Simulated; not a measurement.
The numbers below are computed, except where a source is named.
Question: Spin polarisation of the 2p3 shell in the oxygen ion O+. Start: [He] 2s2 2p(up 1.5, down 1.5); electrons of 2p are moved from spin down to spin up, other shells keep equal spins. Level of theory: scalar-relativistic Kohn-Sham, r2SCAN, spin-polarised, spherical densities, finite nucleus; meta-GGA in the generalised Kohn-Sham scheme; Fermi nuclear charge, rms radius of each element as measured or else 0.836 A^(1/3) + 0.57 fm (a radial shooting solver on a logarithmic mesh with Libxc functionals). Estimate the energy gained and the exchange splitting at a moment of 3 Bohr magnetons.

Answer: At moment 3 the spin-polarisation energy is -5.880 eV and the 2p exchange splitting 7.876 eV, that is 2.625 eV per Bohr magneton; E = -I m^2/4 would give I = 2.614 eV.

Of two timed runs behind this, the shorter needed 0.1 s of wall time and the longer 0.12 s, on one thread (processor not recorded).
